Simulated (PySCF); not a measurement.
Nb(CH3)4 holds Nb(IV), d1, at total charge 0. The structure is a PBE0-D3(BJ)/def2-SVP geometry optimised for multiplicity 2; coordination tetrahedral, point group D2d, metal–donor distances 2.15 Å.

The d shell alone is too small an active space for Nb(CH3)4 (an active orbital has only 0.50 squared overlap with the free ion's shell): its levels, fitted parameters, g values and moments show what this model gives and aren't sound predictions.

Method (PySCF 2.14, density fitting): CASSCF(1,5) with orbitals averaged over all microstates of the shell, strongly contracted NEVPT2 on the averaged canonical orbitals; basis x2c-TZVPall on the metal, x2c-SVPall elsewhere; spin-free X2C; gas phase; spin-orbit coupling by state interaction with the mean-field operator over all roots.

CASSCF energies above the lowest CASSCF root:

```
         state  CASSCF / cm⁻¹
 2B1 (from 2E)              0
 2A1 (from 2E)            799
2B2 (from 2T2)          13502
 2E (from 2T2)          15065
```

Q: How does dynamic correlation (SC-NEVPT2) move these states?

A: 
| state | NEVPT2 / cm⁻¹ | shift / cm⁻¹ |
| --- | --- | --- |
| 2B1 (from 2E) | 0 | 0 |
| 2A1 (from 2E) | 753 | -46 |
| 2B2 (from 2T2) | 14144 | +642 |
| 2E (from 2T2) | 15453 | +388 |

In the ligand-field fit 10Dq goes from 14145 to 14641 cm⁻¹. The symmetry is lower than cubic, so 10Dq is the difference of the means of the two sets.

Charge-transfer states lie outside this active space and may come lower than some of these levels. NEVPT2 on the d shell alone tends to put d–d bands too high for such charged or covalently bound ions.

Cost: the PySCF run behind this (17 atoms in its input) took 9.7 s (wall time) on one thread of AMD EPYC 9R45, with a peak memory of 0.6 GiB. The host was shared with other jobs.
